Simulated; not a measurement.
```yaml
crystal:
  periodic: [false, false, false]
  atoms:
    - {symbol: C, position_ang: [-1.204414, 1.097197, 0.350364]}
    - {symbol: In, position_ang: [0.317403, -0.365706, -0.163701]}
    - {symbol: N, position_ang: [1.331103, -1.288012, 1.225478]}
    - {symbol: Te, position_ang: [0.883786, -1.161247, -2.640093]}
    - {symbol: H, position_ang: [-2.142936, 0.823936, -0.134742]}
    - {symbol: H, position_ang: [-1.357584, 1.270204, 1.408445]}
    - {symbol: H, position_ang: [-0.933464, 2.140681, -0.101264]}
    - {symbol: H, position_ang: [2.125270, -1.798074, 1.024515]}
    - {symbol: H, position_ang: [1.404533, -0.852601, 2.245102]}
    - {symbol: H, position_ang: [-0.281584, -0.100320, -3.288196]}
basis:
  gaussian: {orbitals: def2-TZVPP}
hamiltonian: {xc: {name: BLYP}, dispersion: d3bj}
scf: {lower_state_search: light}
output: {forces: true}
```

```sh
$ dft run in.yaml --threads 2 --pin off --events-out ev --progress --plain --max-ram 32768MiB --backend cpu
```

It prints (some lines left out):

```
Functional definition: BLYP
1463 factors; their error is unknown
mean field evaluation 1: about -15066.5851 eV, gradient 1.1e2 eV
mean field evaluation 2: about -14941.5088 eV, gradient 1.9e2 eV
mean field evaluation 4: about -15088.5564 eV, gradient 2.5e1 eV
mean field evaluation 8: about -15090.3016 eV, gradient 8.6e-1 eV
mean field evaluation 16: about -15090.1615 eV, gradient 7.5e-3 eV
mean field -15090.16148915 eV, -554.5532062476 hartree, gradient 4.0e-5 eV, S^2 0.000000; 0 other end points of the search recorded, 0 dependent functions left out
reference -15090.16189467 eV, -554.5532211499 hartree; 32, 32 occupied and 214, 214 virtual orbitals, 1463 factors
Total energy: -15090.63526927 eV, -554.5706173459 hartree
Atom 0 at    -1.204414     1.097197     0.350364 Å, force     0.279886     2.017031    -1.172330 eV/Å
Atom 1 at     0.317403    -0.365706    -0.163701 Å, force    -1.178896     1.261065    -0.649100 eV/Å
Atom 2 at     1.331103    -1.288012     1.225478 Å, force    -0.887974     1.567482     4.573549 eV/Å
Atom 3 at     0.883786    -1.161247    -2.640093 Å, force    -0.110467    -0.004978    -0.891238 eV/Å
Atom 4 at    -2.142936     0.823936    -0.134742 Å, force    -0.146961    -0.139325     0.075458 eV/Å
Atom 5 at    -1.357584     1.270204     1.408445 Å, force    -0.003645    -0.222487     0.398105 eV/Å
Atom 6 at    -0.933464     2.140681    -0.101264 Å, force    -0.220888    -1.647919     0.606165 eV/Å
Atom 7 at     2.125270    -1.798074     1.024515 Å, force     2.143304    -1.355073    -0.374239 eV/Å
Atom 8 at     1.404533    -0.852601     2.245102 Å, force    -0.135696    -1.233746    -2.729368 eV/Å
Atom 9 at    -0.281584    -0.100320    -3.288196 Å, force     0.261337    -0.242051     0.163000 eV/Å
Dipole moment:     0.034543     0.160068     0.297067 e Å
```

It took 5.5 s on 2 threads of an AMD EPYC 7R13 on a shared host, with 0.51 GiB of host memory at the peak.
